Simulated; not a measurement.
The zinc ion Zn+, 29 electrons, occupied as [Ar] 3d9 4s2 (not the ground configuration). All-electron calculation, scalar-relativistic Kohn-Sham, LDA (Slater exchange, Perdew-Wang correlation), spin-polarised, spherical densities, finite nucleus; open shells are filled with parallel spins first; Fermi nuclear charge, rms radius 3.9283 fm. Program: a radial shooting solver on a logarithmic mesh with Libxc functionals.

Unscreened Slater integrals over Kohn-Sham orbitals (cm^-1). They are taken over the spin-up orbitals.

\begin{tabular}{lr}
integral & value \\ \hline
F0(4s,4s) & 87846 \\
F0(4s,3d) & 111740 \\
G2(4s,3d) & 11921 \\
F0(4s,3p) & 113600 \\
G1(4s,3p) & 6632.3 \\
F0(3d,3d) & 243770 \\
F2(3d,3d) & 112010 \\
F4(3d,3d) & 69540 \\
F0(3d,3p) & 260060 \\
F2(3d,3p) & 122160 \\
G1(3d,3p) & 150500 \\
G3(3d,3p) & 91382 \\
F0(3p,3p) & 280590 \\
F2(3p,3p) & 139860 \\
\end{tabular}

Derived for the open shells (J is the average intra-shell exchange parameter used in DFT+U). 3d: Racah B = F2/49 - 5 F4/441 = 1498 cm^-1, C = 35 F4/441 = 5519 cm^-1, C/B = 3.69, F4/F2 = 0.621, J = (F2 + F4)/14 = 12970 cm^-1.

The run behind this took 0.2 s on one thread (processor not recorded).
